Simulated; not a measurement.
Reaction (ligand exchange at the Sn–Cl bond): `C[O][SnH]([SH])[Cl]` + CH₃OH → `C[O][SnH]([SH])[O]C` + HCl

Calculated with an electronic-structure code (gas phase, PBE0-D4/def2-TZVP geometries, no zero-point term in ΔE). CCSD(T)/CBS is the MP2 limit (def2-TZVPP, def2-QZVPP) plus CCSD(T) − MP2 in def2-TZVPP, frozen cores. This one scheme is used for every species. Functionals use def2-TZVPP. B3LYP here is the variant with VWN-RPA as its local correlation; programs differ in this. def2 core potentials past Kr. For Sn outer-core shells are correlated without core-valence functions, which leaves a few kJ/mol of doubt a bond. Each species was taken in one conformer, which may not be the lowest.

`C[O][SnH]([SH])[Cl]`:

Cartesian coordinates in Å:
```
C 0.051 -0.842 -1.452
O 0.697 -1.068 -0.219
Sn 0.331 0.070 1.316
S 0.608 2.367 0.731
Cl -1.930 -0.178 1.805
H -1.025 -1.044 -1.391
H 0.194 0.185 -1.813
H 0.487 -1.524 -2.186
H 1.310 -0.502 2.572
H -0.723 2.536 0.638
```

CH₃OH:

Cartesian coordinates in Å:
```
C -0.310 -0.104 0.141
O 0.570 0.357 -0.858
H -1.298 -0.184 -0.314
H -0.380 0.589 0.989
H -0.029 -1.095 0.521
H 1.447 0.437 -0.479
```

`C[O][SnH]([SH])[O]C`:

Z-matrix (Å, degrees):
```
C
O 1 1.409
H 1 1.097 2 112.5
H 1 1.093 2 108.0 3 119.1
H 1 1.098 2 112.3 3 -122.2
Sn 2 1.959 1 119.8 3 55.3
O 6 1.956 2 106.5 1 -53.0
S 6 2.379 2 101.3 1 -170.1
H 6 1.698 2 114.5 1 62.5
C 7 1.409 6 120.2 2 -62.6
H 8 1.346 6 89.8 2 10.7
H 10 1.098 7 112.1 6 67.3
H 10 1.093 7 108.0 6 -173.7
H 10 1.097 7 112.4 6 -54.6
```

HCl:

```xyz
2

Cl   -0.189    0.361   -0.492
H     0.189   -0.361    0.492
```

```tsv
level	ΔE (kJ/mol)	difference from CCSD(T)/CBS
PBE-D4	72.1	4.1
r2SCAN-D4	72.4	4.4
PBE0-D4	77.4	9.4
B3LYP-D4	72.0	4.0
ωB97X-V	70.6	2.6
ωB97M-V	72.9	4.9
B2PLYP	71.1	3.1
PBE	74.6	6.6
r2SCAN	73.5	5.5
PBE0	79.7	11.7
B3LYP	75.5	7.5
HF/def2-TZVPP	84.8	16.8
MP2/def2-TZVPP	67.0	-1.0
SCS-MP2/def2-TZVPP	66.4	-1.6
CCSD/def2-TZVPP	67.1	-0.9
CCSD(T)/def2-TZVPP	64.6	-3.4
HF/def2-QZVPP	84.6	16.6
MP2/def2-QZVPP	68.8	0.8
SCS-MP2/def2-QZVPP	68.4	0.4
HF/CBS(def2)	84.6	16.6
MP2/CBS(def2)	70.4	2.4
CCSD/CBS(def2)	70.6	2.6
CCSD(T)/CBS	68.0	0
```

Largest T1 diagnostic among the species: 0.014.

The D4 term adds −3.5 kJ/mol with B3LYP and −2.3 kJ/mol with PBE0; it sums over pairs of atoms, weighted by their polarisabilities, and B3LYP, whose exchange is more repulsive, gets the larger term. In def2-TZVPP, CCSD(T) changes the Hartree–Fock value by −20.3 kJ/mol (the triples alone add −2.6 kJ/mol) and MP2 changes it by −17.9 kJ/mol. From PBE to PBE0 (25 % exact exchange), in def2-TZVPP and without D4, ΔE moves by +5.0 kJ/mol.

CCSD(T)/CBS has its own doubt, a few kJ/mol and more with outer-core shells, so smaller differences from it don't rank the levels.

Wall-clock times of runs on species here (2 to 14 atoms): PBE-D4/def2-TZVPP single point (4 runs), 0.25 to 7.5 s each on 2 to 4 threads, plus one NVIDIA H100 GPU for one of the runs; B3LYP-D4/def2-TZVPP single point (4 runs), 0.25 to 13 s each on 2 to 4 threads, plus one NVIDIA H100 GPU for one of the runs; B97M-V/def2-TZVPP single point (3 runs), 0.7 to 5.5 s each on 2 to 4 threads; CCSD(T)/def2-TZVPP single point (4 runs), 0.25 to 86 s each on 2 to 4 threads, plus one NVIDIA H100 GPU for one of the runs; PBE0-D4/def2-TZVP relaxation (4 runs), 0.65 to 54 s each on 2 to 4 threads, plus one NVIDIA H100 GPU for one of the runs; CCSD(T)/def2-QZVPP single point (2 runs), 0.95 to 87 s each on 2 threads. The processor was AMD EPYC 7R13 (where recorded). Some hosts and some GPUs were shared with other jobs. The program was a development build.
